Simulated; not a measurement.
Consider the formal exchange of groups at a B–Ge bond: `N[B]([GeH3])CF` + ethylene → `C=CB(N)CF` + GeH₄.

Program: an electronic-structure code. Geometries: PBE0-D4/def2-TZVP. ΔE: electronic, gas phase. CCSD(T)/CBS adds triple-zeta CCSD(T) − MP2 to the extrapolated MP2 energy (def2 sets, frozen cores). This one scheme is used for every species. Functionals use def2-TZVPP. B3LYP here is the variant with VWN-RPA as its local correlation; programs differ in this. For Ge outer-core shells are correlated without core-valence functions, which leaves a few kJ/mol of doubt a bond. Scalar relativity is left out up to krypton. One conformer a species, not always the lowest.

| level | ΔE (kJ/mol) |
| --- | --- |
| B2PLYP | -16.5 |
| B3LYP | -16.0 |

What does CCSD(T)/CBS give? (Estimate.)

The program gave: -11.9 kJ/mol. The listed levels differ from it by -4.6, -4.1 kJ/mol.

Largest T1 diagnostic among the species: 0.012.

In def2-TZVPP, CCSD(T) changes the Hartree–Fock value by +9.2 kJ/mol (the triples alone add +0.3 kJ/mol) and MP2 changes it by +7.0 kJ/mol.

CCSD(T)/CBS has its own doubt, a few kJ/mol and more with outer-core shells, so smaller differences from it don't rank the levels.

Wall times of runs on species here (5 to 13 atoms): PBE0-D4/def2-TZVPP single point (4 runs), 0.5 to 4.1 s each; CCSD(T)/def2-TZVPP single point (4 runs), 2.7 s to 7.4 min each. They ran on 2 to 4 threads of AMD EPYC 7R13 or Arm Neoverse V1 (where recorded). Some hosts were shared, and the program was a development build.
